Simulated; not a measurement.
Reactions of CH$_{7}$GaSSi (`[SiH3][CH](S)[GaH2]`).

Computed with an electronic-structure code on PBE0-D4/def2-TZVP structures; ΔE is electronic, products minus reactants. CCSD(T)/CBS is the MP2 limit (def2-TZVPP, def2-QZVPP) plus CCSD(T) − MP2 in def2-TZVPP, frozen cores. This one scheme is used for every species. Functionals use def2-TZVPP. def2 core potentials past Kr. For Ga, Sb, Sc, Se outer-core shells are correlated without core-valence functions, which leaves a few kJ/mol of doubt a bond. Scalar relativity is left out up to krypton. Each species was taken in one conformer, which may not be the lowest. Close contacts that the SMILES don't draw, and that count in the energies: Ga···S 2.58 Å in `[SiH3][CH](S)[GaH2]`; Ga···S 2.62 Å in `S[CH2][GaH2]`.

```tsv
reaction	CCSD(T)/CBS(def2) (eV)
`[SiH3][CH](S)[GaH2]` + `[OH][Sc]([Cl])[O][SiH3]` → `[SiH3][O][Sc]([Cl])[O][SiH3]` + `S[CH2][GaH2]`	-1.04
`[SiH3][CH](S)[GaH2]` + `[OH][AlH2]` → `[AlH2][O][GaH2]` + `[SiH3]CS`	?
`[SiH3][CH](S)[GaH2]` + `[OH][Sc]([F])[Cl]` → `[F][Sc]([Cl])[O][SiH3]` + `S[CH2][GaH2]`	-1.04
`[SiH3][CH](S)[GaH2]` + `[F][SbH][SeH]` → `[GaH2][SbH][SeH]` + `FC([SiH3])S`	0.90
`[SiH3][CH](S)[GaH2]` → `S[CH2][GaH2]` + `[SiH2]`	?
`[SiH3][CH](S)[GaH2]` + H₂ → `[SiH3][CH2][GaH2]` + H₂S	-0.63
`[SiH3][CH](S)[GaH2]` → `[CH3][Ga]([SiH3])[SH]`	-1.71
`[SiH3][CH](S)[GaH2]` + `NC[SiH3]` → `[SiH3]C[NH][GaH2]` + `[SiH3]CS`	-0.43
`[SiH3][CH](S)[GaH2]` → `[SiH3][CH2][GaH][SH]`	-1.58
`[SiH3][CH](S)[GaH2]` + `OC(O)F` → `OC(O)(F)[SiH3]` + `S[CH2][GaH2]`	?
```

(1) Fill in the missing values. (Estimate.)

Largest T1 diagnostic: 0.016, for `[OH][Sc]([F])[Cl]`.

Results:

(1) The program gave: `[SiH3][CH](S)[GaH2]` + `[OH][AlH2]` → `[AlH2][O][GaH2]` + `[SiH3]CS`: -0.64 eV; `[SiH3][CH](S)[GaH2]` → `S[CH2][GaH2]` + `[SiH2]`: +2.56 eV; `[SiH3][CH](S)[GaH2]` + `OC(O)F` → `OC(O)(F)[SiH3]` + `S[CH2][GaH2]`: +0.46 eV.

Wall times of runs on species here (2 to 12 atoms): PBE0-D4/def2-TZVPP single point (22 runs), 0.05 to 26 s each on 2 to 4 threads, plus one NVIDIA H100 GPU for one of the runs; PBE0-D4/def2-TZVP vibrational analysis (19 runs), 0.15 s to 4.3 min each on 2 to 4 threads, plus one NVIDIA H100 GPU for 2 of the runs. They ran on various AMD EPYC, Arm Neoverse and Intel Xeon processors (where recorded). Some hosts and some GPUs were shared, and the program was a development build.
